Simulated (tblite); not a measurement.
Species: C2H10OPSi2 (doublet state).
Z-matrix (Å and degrees, GFN2-xTB geometry), rows numbered from 1:
```
C 
C   1  1.4761
O   2  1.3376  1  122.08
Si  3  1.6260  2  135.45  1   -11.24
Si  4  2.3076  3   99.94  2   175.75
P   5  2.2402  4  111.86  3   175.99
H   1  1.0868  2  110.29  3   163.78
H   1  1.0975  2  111.82  3   -76.12
H   1  1.0902  2  110.02  3    42.74
H   2  1.0764  1  122.13  3   165.40
H   4  1.4767  3  110.90  2    52.65
H   4  1.4779  3  110.31  2   -61.20
H   5  1.4717  4  116.01  3    57.41
H   5  1.4725  4  115.04  3   -66.32
H   6  1.3815  5   95.58  4    43.51
H   6  1.3814  5   95.57  4   -49.02
```

Calculated harmonic vibrations of the isolated species, GFN2-xTB (tblite), most abundant isotopes, no scaling. Errors from tens to a few hundred cm⁻¹ against measured bands are possible. Modes of hydrogen on phosphorus and silicon can be 10 to 20 % off. One conformer, not necessarily the lowest. Open shells enter through the occupations alone, without spin polarisation, and single modes of such species can be off by tens of per cent.

Harmonic wavenumbers (cm⁻¹): 30.6, 46.4, 62.4, 94.3, 102.1, 134.4, 166.6, 183.2, 305.5, 334.8, 431.2, 437.8, 476.1, 510.2, 548.5, 587.0, 609.3, 708.0, 710.5, 730.2, 761.0, 793.0, 852.1, 988.7, 994.6, 1126.5, 1157.0, 1245.1, 1324.2, 1391.7, 1454.5, 1471.7, 2084.3, 2141.3, 2169.7, 2178.7, 2304.1, 2396.7, 2874.5, 2994.3, 3040.3, 3098.3.

A = 6778, B = 627.3, C = 587.6 MHz; mass 137.001 u (most abundant isotopes); point group C1, symmetry number 1; spin multiplicity 2.

Q: Zero-point energy?

A: ½Σν̃ = 23026 cm⁻¹ = 275.45 kJ/mol.

Q: Entropy at 500 K, 1 bar (ideal gas, RRHO, classical rotation)?

A: Translation 180.96, rotation 128.80, vibration 249.27, spin (R ln 2) 5.76: S = 564.8 J/(mol K).

Q: And Cp and H(500 K) − H(0)?

A: Cp = 230.26 J/(mol K), of which vibrations give 197.00 (their classical limit is 42 R = 349.2); H(500 K) − H(0) = 74.49 kJ/mol without the zero-point energy, 57.86 from vibrations.

Q: Which modes carry the vibrational entropy at 500 K?

A: 30.6 cm⁻¹: 28.52; 46.4 cm⁻¹: 25.06; 62.4 cm⁻¹: 22.60; 94.3 cm⁻¹: 19.18; 102.1 cm⁻¹: 18.53; 134.4 cm⁻¹: 16.26 J/(mol K); the other 36 give 119.11 together.

Q: Blend soft modes into free rotors: weight 1/[1 + (100 cm⁻¹/ν̃)⁴] for the oscillator and the rest for a rotor with moment μB/(μ + B), μ = h/(8π²ν), B = 10⁻⁴⁴ kg m². What vibrational entropy results?

A: 220.61 J/(mol K) in place of 249.27, which changes −T·S at 500 K by +14.33 kJ/mol.

Hindered rotation and anharmonicity are outside this model. Other conformers, if any are populated, would add a mixing term that is left out. The structure is chiral; the term R ln 2 for an equal mix with its mirror image is left out.

The GFN2-xTB harmonic vibrations run behind this (16 atoms in its input) took 0.5 s of wall time on one thread of Arm Neoverse V2, with a peak memory of 0.18 GiB. The host was shared, so the time is rough.
